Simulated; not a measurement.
C₁₀H₁₁BOs (relaxed from a model of OsCp(C5H4BH2), whose bonding it doesn't keep). Total charge 0; triplet. Geometry r2SCAN-D4/def2-SVP; atoms count from 1.

```xyz
23

Os    0.115   -0.035   -0.139
C     1.528   -1.331    1.318
C     1.721    0.025    1.650
C     2.162    0.721    0.470
C     2.291   -0.243   -0.588
C     1.860   -1.510   -0.068
H     1.140   -2.105    1.982
H     1.505    0.486    2.615
H     2.422    1.778    0.409
H     2.663   -0.049   -1.593
H     1.832   -2.454   -0.612
C    -1.578    0.562   -1.175
B    -0.459    0.637   -2.248
C    -1.543    1.471   -0.027
C    -2.209    0.848    1.098
C    -2.472   -0.474    0.765
C    -1.990   -0.712   -0.577
H    -0.288   -0.310   -2.996
H     0.029    1.713   -2.536
H    -1.282    2.529   -0.095
H    -2.401    1.321    2.063
H    -2.914   -1.228    1.421
H    -2.132   -1.639   -1.136
```

In the def2 sets Os takes a core potential; there is no spin–orbit coupling. Single mean-field runs in def2-TZVP are fitted with def2-universal-jkfit. At PBE0-D4/def2-TZVP a singlet of charge 0 lies 2.71 eV below the triplet, each at its own geometry.

(1) Estimate the Mulliken populations from the PBE0/def2-TZVP orbitals of the program.

(2) Where does the spin sit?

(3) And the Mayer bond orders between heavy atoms (over 0.3)?

Answers

(1) 
| atom | charge (e) | spin (α − β) | d electrons |
| --- | --- | --- | --- |
| Os1 | 0.49 | 1.51 | 6.23 |
| C2 | -0.14 | 0.05 | – |
| C3 | -0.14 | 0.06 | – |
| C4 | -0.19 | 0.04 | – |
| C5 | -0.19 | -0.02 | – |
| C6 | -0.18 | 0.06 | – |
| H7 | 0.15 | 0.00 | – |
| H8 | 0.15 | 0.00 | – |
| H9 | 0.15 | 0.00 | – |
| H10 | 0.17 | 0.00 | – |
| H11 | 0.15 | 0.00 | – |
| C12 | 0.03 | 0.00 | – |
| B13 | -0.26 | 0.00 | – |
| C14 | -0.25 | 0.03 | – |
| C15 | -0.09 | 0.13 | – |
| C16 | -0.09 | 0.09 | – |
| C17 | -0.23 | 0.05 | – |
| H18 | -0.01 | 0.02 | – |
| H19 | -0.02 | 0.02 | – |
| H20 | 0.13 | 0.00 | – |
| H21 | 0.13 | -0.01 | – |
| H22 | 0.13 | -0.01 | – |
| H23 | 0.13 | 0.00 | – |
Mulliken values depend strongly on the basis.

(2) Summed by element: Os 1.51, C 0.49, H 0.00, B 0.00, of 2 unpaired in all. Largest on single atoms: Os1 1.51, C15 0.13, C16 0.09.

(3) Os1–C4 0.46 (2.27 Å); Os1–C5 0.41 (2.23 Å); Os1–C6 0.44 (2.29 Å); Os1–C12 0.45 (2.07 Å); Os1–B13 0.62 (2.29 Å); Os1–C14 0.63 (2.24 Å); Os1–C17 0.62 (2.25 Å); C2–C3 1.34 (1.41 Å); C2–C6 1.22 (1.44 Å); C3–C4 1.21 (1.44 Å); C4–C5 1.24 (1.44 Å); C5–C6 1.24 (1.44 Å); C12–B13 1.00 (1.55 Å); C12–C14 1.10 (1.46 Å); C12–C17 1.10 (1.47 Å); C14–C15 1.16 (1.45 Å); C15–C16 1.48 (1.39 Å); C16–C17 1.18 (1.45 Å).
